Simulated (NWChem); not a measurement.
|  | SMILES | formula | geometry optimised at |
|---|---|---|---|
| A | C=C([SiH3])[SiH3] | C2H8Si2 | PBE0/def2-SVP |
| B | FC(F)(Cl)Br | CBrClF2 | B3LYP/6-31G* (spherical d) |
| C | [NH]=[W]([OH])([F])=[S] | WNH2SOF | PBE0/def2-SVP |
| D | ClC1(CC1)C | C4H7Cl | PBE0/def2-SVP |

**Question.** Rank by dipole moment, lowest first, as NWChem gives it at LRC-wPBEh/def2-SVP; def2 core potentials past Kr. Flexible species stand in one conformer each, which need not be the lowest.

**Answer.** B (0.34 D), A (0.88 D), D (1.86 D), C (3.80 D)
